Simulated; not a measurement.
Molecule: N-[chloro(methylamino)boranyl]methanamine, C$_{2}$H$_{8}$BClN$_{2}$, charge 0, multiplicity 1. SMILES: CNB(Cl)NC

Atoms: C1, N2, B3, Cl4, N5, C6, H7, H8, H9, H10, H11, H12, H13, H14. Bonds: C1-N2, C1-H7, C1-H8, C1-H9, N2-B3, N2-H10, B3-Cl4, B3-N5, N5-C6, N5-H11, C6-H12, C6-H13, C6-H14.

Optimised bond lengths (Å) and angles (degrees) at several levels: HF/def2-TZVP with the program; SVWN5/def2-TZVP with the program; PBE/def2-TZVP with the program; r2SCAN/def2-TZVP with the program; B3LYP-D3(BJ)/def2-TZVP with the program; PBE0/def2-TZVP with the program; wB97X-V/def2-TZVP with the program.

```csv
coordinate,HF/def2-TZVP,SVWN5/def2-TZVP,PBE/def2-TZVP,r2SCAN/def2-TZVP,B3LYP-D3(BJ)/def2-TZVP,PBE0/def2-TZVP,wB97X-V/def2-TZVP
C1-N2,1.445,1.432,1.452,1.449,1.451,1.442,1.452
C1-H7,1.078,1.101,1.096,1.089,1.087,1.089,1.090
C1-H8,1.085,1.105,1.103,1.095,1.094,1.095,1.096
N2-B3,1.401,1.402,1.415,1.408,1.406,1.405,1.410
N2-H10,0.993,1.019,1.016,1.009,1.007,1.007,1.008
B3-Cl4,1.808,1.778,1.802,1.795,1.803,1.792,1.795
B3-N5,1.404,1.403,1.418,1.410,1.409,1.408,1.412
N5-C6,1.444,1.431,1.452,1.449,1.450,1.441,1.451
N2-C1-H7,110.1,108.8,109.2,109.2,109.4,109.4,109.4
N2-C1-H8,111.2,112.2,111.7,111.5,111.5,111.7,111.4
H7-C1-H8,108.1,107.7,108.0,108.1,108.1,107.9,108.1
H8-C1-H9,108.2,108.0,108.1,108.2,108.2,108.1,108.4
C1-N2-B3,129.5,127.4,128.5,128.5,128.6,128.5,128.3
```
